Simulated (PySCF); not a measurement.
Job file and geometry (Å, from GFN2-xTB) of an NMR shielding run on SMILES N#C[C@@H]1C[CH2][Ge@H]([SH])[CH2]1, C₅H₉GeNS, PySCF 2.14.0, density-fitted response routines, GIAO PBE0/pcSseg-1 NMR shielding, non-relativistic, gas phase; density fitting, a coarse starting grid and PySCF grid level 2 are the driver's defaults:

```
$ OMP_NUM_THREADS=1 python probes_run.py task.json out

{"job": {"kind": "nmr", "xc": "PBE0", "basis": "pcSseg-1"}, "charge": 0, "multiplicity": 1}
N     -3.519591    -0.569476    -1.100659
C     -2.534541    -0.484612    -0.526214
C     -1.275408    -0.374933     0.166512
C     -0.780509     1.082459     0.164760
C      0.577088     1.143483     0.858477
Ge     1.493659    -0.502441     0.172810
S      2.922107    -0.171503    -1.498361
C     -0.219311    -1.268746    -0.497859
H     -1.424963    -0.694900     1.205324
H     -0.679861     1.411800    -0.872794
H     -1.509475     1.730687     0.655608
H      1.089377     2.076299     0.631744
H      0.458624     1.080773     1.939827
H      2.187070    -1.327520     1.256631
H      3.856904     0.367987    -0.728167
H     -0.272645    -1.169288    -1.583644
H     -0.375523    -2.318039    -0.253906
```

**Question.** What does the program print?

**Answer.** 
```
coarse grid: 67000 points
cycle   1  E = -2724.8306073582  dE =  2.908e-01  |g| = 9.955e-01  |ddm| = 3.935e+00
cycle   2  E = -2724.6771571327  dE =  1.535e-01  |g| = 1.292e+00  |ddm| = 1.593e+00
cycle   3  E = -2724.9177034289  dE = -2.405e-01  |g| = 3.615e-01  |ddm| = 1.154e+00
cycle   4  E = -2724.9434796015  dE = -2.578e-02  |g| = 1.015e-01  |ddm| = 2.951e-01
cycle   5  E = -2724.9453937465  dE = -1.914e-03  |g| = 1.239e-02  |ddm| = 9.123e-02
cycle   6  E = -2724.9454357742  dE = -4.203e-05  |g| = 3.201e-03  |ddm| = 1.668e-02
cycle   7  E = -2724.9454378533  dE = -2.079e-06  |g| = 1.102e-03  |ddm| = 3.652e-03
final grid: 140168 points
cycle   8  E = -2724.9454237377  dE =  1.357e-07  |g| = 1.499e-03  |ddm| = 3.834e-03
cycle   9  E = -2724.9454231722  dE =  5.655e-07  |g| = 2.155e-03  |ddm| = 3.645e-03
cycle  10  E = -2724.9454243043  dE = -1.132e-06  |g| = 2.007e-04  |ddm| = 2.086e-03
cycle  11  E = -2724.9454243129  dE = -8.620e-09  |g| = 5.601e-05  |ddm| = 1.804e-04
cycle  12  E = -2724.9454243136  dE = -6.739e-10  |g| = 5.018e-06  |ddm| = 5.016e-05
converged SCF energy = -2724.9454243136

GIAO shielding tensors (ppm)
atom      isotropic    diamagn.    paramagn.     s11        s22        s33       span
  0 N      -30.141     340.258    -370.399   -191.844   -184.303    285.725    477.569
  1 C       60.112     258.427    -198.315    -61.665    -55.552    297.553    359.217
  2 C      157.018     249.165     -92.146    137.550    157.486    176.018     38.468
  3 C      150.241     248.072     -97.831    125.153    155.803    169.768     44.615
  4 C      163.762     250.367     -86.605    152.985    164.459    173.841     20.856
  5 Ge    1301.884    2755.885   -1454.001   1169.048   1364.688   1371.915    202.867
  6 S      752.171    1056.290    -304.119    662.725    695.341    898.446    235.721
  7 C      164.532     250.020     -85.488    145.079    160.790    187.727     42.648
  8 H       29.841      30.023      -0.182     25.368     27.945     36.211     10.843
  9 H       30.107      31.343      -1.236     26.055     28.602     35.662      9.607
 10 H       29.339      30.002      -0.664     23.352     27.988     36.676     13.323
 11 H       30.347      30.281       0.065     25.520     27.993     37.528     12.008
 12 H       30.813      30.805       0.008     25.328     28.080     39.031     13.703
 13 H       25.983      28.656      -2.673     18.443     21.323     38.182     19.739
 14 H       31.595      28.728       2.867     22.575     27.621     44.590     22.015
 15 H       30.567      30.773      -0.206     24.909     30.053     36.737     11.829
 16 H       29.842      29.950      -0.108     24.306     28.024     37.194     12.887
```

Relativistic effects, spin–orbit coupling among them, are left out; they matter for Ge and for the light atoms bonded to it.

Size and cost of the density-fitted run: 212 basis functions, 46 s wall time on 1 thread of an Arm Neoverse V1, shared host; peak memory 1 GiB.
